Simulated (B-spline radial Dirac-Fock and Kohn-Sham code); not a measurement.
Photoionisation of radon ions at Ag Lα (2984.4 eV)

The computed values come from an atomic code on a B-spline grid: the independent-particle Dirac-Slater model, thresholds from Dirac-Fock. Cross sections in kb; a dash marks an empty subshell or a threshold above the photon energy.

```tsv
ion	configuration	total	3d5/2	4s	4p1/2	5p1/2	5p3/2
Rn	[Xe] 4f14 5d10 6s2 6p6	585.4	359	11.0	13.6	3.18	7.14
Rn⁴⁺	[Xe] 4f14 5d10 6s2 6p2	587.6	362	11.0	13.6	3.19	7.18
Rn⁵⁺	[Xe] 4f14 5d10 6s2 6p1	585.3	359	11.0	13.6	3.19	7.19
Rn⁶⁺	[Xe] 4f14 5d10 6s2	578.7	353	11.0	13.6	3.20	7.21
```
